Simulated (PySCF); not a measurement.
**Spin-orbit coupling and the fourth ionisation energy along group 16**

Two-component X2C-1e calculated with PySCF 2.14: MP2 on generalised Hartree-Fock spinors (GMP2), with spin-orbit coupling off and on (screened by Boettger's factors); no Breit or QED terms. Values in eV; the references (NIST) lie between the lowest levels. Elements whose determinants are no pure J levels are left out.

```json
{"element": "O (x2c-SVPall-2c, 1s2 frozen)", "configurations": "[He] 2s2 2p1 → [He] 2s2", "spin-free": "77.494", "with spin-orbit": "77.521", "shift": "0.028", "reference": "77.413"}
{"element": "S (x2c-SVPall-2c, [Ne] frozen)", "configurations": "[Ne] 3s2 3p1 → [Ne] 3s2", "spin-free": "46.684", "with spin-orbit": "46.765", "shift": "0.080", "reference": "47.222 ± 0.012 (s)"}
{"element": "Se (x2c-SVPall-2c, [Ne] frozen)", "configurations": "[Ar] 3d10 4s2 4p1 → [Ar] 3d10 4s2", "spin-free": "42.219", "with spin-orbit": "42.594", "shift": "0.375", "reference": "42.947"}
{"element": "Te (x2c-SVPall-2c, [Ar] 3d10 frozen)", "configurations": "[Kr] 4d10 5s2 5p1 → [Kr] 4d10 5s2", "spin-free": "36.370", "with spin-orbit": "37.177", "shift": "0.808", "reference": "37.416"}
{"element": "Po (x2c-SVPall-2c, [Kr] 4d10 4f14 frozen)", "configurations": "[Xe] 4f14 5d10 6s2 6p1 → [Xe] 4f14 5d10 6s2", "spin-free": "34.157", "with spin-orbit": "36.666", "shift": "2.509", "reference": "36 ± 1.7 (t)"}
```

The largest shift is at Po, 2.509 eV, where spin-orbit coupling lowers the species with more electrons by more than the one with fewer (starting occupations 6p1/2^1 and closed).

What remains against the references is mostly the basis and correlation beyond MP2. References marked (s) are semi-empirical, (t) theoretical.
